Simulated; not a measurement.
Reactions of FHOSi, SMILES `O[Si]F`.

Isolated molecules relaxed with PBE0-D4/def2-TZVP; ΔE leaves out vibrations. CCSD(T)/CBS adds triple-zeta CCSD(T) − MP2 to the extrapolated MP2 energy (def2 sets, frozen cores). Small cases extrapolate CCSD(T) itself. No spin–orbit coupling; open shells (•) take unrestricted orbitals. Spin–orbit coupling would lower the free atoms: a little for F, O, Si. For Ge outer-core shells are correlated without core-valence functions, so the limit isn't a true one: a few kJ/mol of doubt a bond, and 10 to 20 or more in all where bonds break to atoms. Scalar relativity is left out up to krypton. Each species was taken in one conformer, which may not be the lowest.

Q: Order these by ΔE at CCSD(T)/CBS, lowest first. (Estimate.)
A. `O[Si]F` + `CC(C)OB(N)F` → `CC(C)O[Si]F` + `NB(O)F`
B. `O[Si]F` + NH₃ → `N[Si]O` + H–F
C. `O[Si]F` + dimethylamine → `CN(C)[Si]O` + H–F
D. `O[Si]F` + `N=C(O)CS` → `F[Si]S` + `N=C(O)CO`
E. `O[Si]F` + `CC(C)(C)[O][Ge][Cl]` → `CC(C)(C)O[Si]O` + `[F][Ge][Cl]`
F. `O[Si]F` + H₂ → `F[SiH]` + H₂O
G. `O[Si]F` → F• + H• + O• + Si•
H. `O[Si]F` + NH₃ → `N[Si]F` + H₂O

A: A (+4.2 kJ/mol), E (+24.1 kJ/mol), H (+37.6 kJ/mol), C (+74.8 kJ/mol), B (+83.9 kJ/mol), D (+100.9 kJ/mol), F (+160.1 kJ/mol), G (+1598.9 kJ/mol).

Largest T1 diagnostic: 0.015, for `F[Si]S`.

Extrapolated directly: `O[Si]F` + NH₃ → `N[Si]O` + H–F; `O[Si]F` → F• + H• + O• + Si•; `O[Si]F` + H₂ → `F[SiH]` + H₂O; `O[Si]F` + NH₃ → `N[Si]F` + H₂O.

Wall times of runs on species here (2 to 17 atoms): PBE0-D4/def2-TZVP relaxation (19 runs), 0.15 s to 3.3 min each on 2 to 4 threads, plus one NVIDIA H100 GPU for 3 of the runs; PBE0-D4/def2-TZVP vibrational analysis (15 runs), 0.15 s to 2.3 min each on 2 to 4 threads, plus one NVIDIA H100 GPU for 2 of the runs. They ran on various AMD EPYC, Arm Neoverse and Intel Xeon processors (where recorded). Some hosts and some GPUs were shared, and the program was a development build.
